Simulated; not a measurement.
Input (B3LYP-D3(BJ)/def2-TZVP):

Input:
```yaml
crystal:
  periodic: [false, false, false]
  atoms:
    - {symbol: C, position_ang: [3.20123457, 0.08542182, 0.05801972]}
    - {symbol: C, position_ang: [1.85680412, -0.62731800, -0.01967093]}
    - {symbol: C, position_ang: [0.69138244, 0.35815600, 0.02563560]}
    - {symbol: C, position_ang: [-0.66272739, -0.34385160, -0.05144868]}
    - {symbol: C, position_ang: [-1.81718883, 0.65290498, -0.01138696]}
    - {symbol: C, position_ang: [-3.18332056, -0.03380059, -0.08368508]}
    - {symbol: O, position_ang: [-4.25194024, 0.71939713, -0.05956261]}
    - {symbol: H, position_ang: [3.31501044, 0.77642944, -0.77444463]}
    - {symbol: H, position_ang: [3.28000515, 0.65064665, 0.98408718]}
    - {symbol: H, position_ang: [4.01786771, -0.63170068, 0.02296886]}
    - {symbol: H, position_ang: [1.80539866, -1.20512388, -0.94537651]}
    - {symbol: H, position_ang: [1.76925566, -1.32899884, 0.81311354]}
    - {symbol: H, position_ang: [0.78102471, 1.05963251, -0.80704846]}
    - {symbol: H, position_ang: [0.74497441, 0.93638963, 0.95081845]}
    - {symbol: H, position_ang: [-0.75261970, -1.04273976, 0.78449136]}
    - {symbol: H, position_ang: [-0.71298936, -0.92589866, -0.97554212]}
    - {symbol: H, position_ang: [-1.77358554, 1.24165134, 0.90791635]}
    - {symbol: H, position_ang: [-1.73718106, 1.35419370, -0.84525777]}
    - {symbol: H, position_ang: [-3.25464674, -0.81358509, 0.72151420]}
    - {symbol: H, position_ang: [-3.21801468, -0.70466602, -0.98395240]}
basis:
  gaussian:
    orbitals: def2-TZVP
hamiltonian:
  xc: b3lyp
  dispersion: d3bj
magnetization: {spin_polarized: true, initial_magnetization: 1}
relax: {f_tol: 0.002, max_steps: 150}
```

End of the output:

```
Atom 6 at    -4.287793     0.738077    -0.056798 Å, force     0.000383     0.000018    -0.000260 eV/Å
Atom 7 at     3.360187     0.774058    -0.774994 Å, force     0.000191     0.000200    -0.000293 eV/Å
Atom 8 at     3.323217     0.653796     0.983282 Å, force     0.000167     0.000227     0.000309 eV/Å
Atom 9 at     4.050120    -0.637937     0.026574 Å, force     0.000175     0.000509     0.000074 eV/Å
Atom 10 at     1.817375    -1.210402    -0.936667 Å, force    -0.000081    -0.000171     0.000322 eV/Å
Atom 11 at     1.780502    -1.329461     0.808942 Å, force    -0.000039    -0.000080    -0.000333 eV/Å
Atom 12 at     0.788004     1.067737    -0.803356 Å, force    -0.000102     0.000133    -0.000145 eV/Å
Atom 13 at     0.751447     0.949112     0.942529 Å, force    -0.000171     0.000172     0.000147 eV/Å
Atom 14 at    -0.751439    -1.046262     0.776102 Å, force     0.000151    -0.000338    -0.000128 eV/Å
Atom 15 at    -0.714458    -0.928526    -0.970377 Å, force     0.000104    -0.000331     0.000045 eV/Å
Atom 16 at    -1.803792     1.232566     0.908919 Å, force     0.000731     0.000279     0.000272 eV/Å
Atom 17 at    -1.767541     1.349692    -0.841343 Å, force     0.000800     0.000341    -0.000221 eV/Å
Atom 18 at    -3.298250    -0.807146     0.727895 Å, force     0.000135    -0.000205    -0.000181 eV/Å
Atom 19 at    -3.262044    -0.691520    -0.995715 Å, force    -0.000299     0.000065    -0.000162 eV/Å
Dipole moment:     0.395267    -0.262087    -0.009243 e Å
```
